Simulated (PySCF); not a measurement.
Radial density of Pu⁹²⁺ (plutonium, charge +92)

UHF, 1s2, closed-shell 1S. All numbers are calculated (PySCF 2.14, the non-relativistic Hamiltonian (point nucleus), in an uncontracted even-tempered set (15 s from 350 bohr⁻², ratio 2.2; 7 p from 530 bohr⁻², ratio 2.4; 4 d from 1600 bohr⁻², ratio 2.4; 3 f from 2400 bohr⁻², ratio 2.4; 3 g from 3600 bohr⁻², ratio 2.4)).

```csv
r (bohr),4πr²ρ (e/bohr)
0.000275,0.4724
0.000462,1.290
0.000777,3.441
0.00131,8.813
0.00220,21.09
0.00370,45.02
0.00622,79.34
0.0105,101.3
0.0176,75.29
0.0296,22.55
0.0498,1.464
0.0837,0.006965
```

A non-relativistic calculation at this Z misses sizeable relativistic shifts.
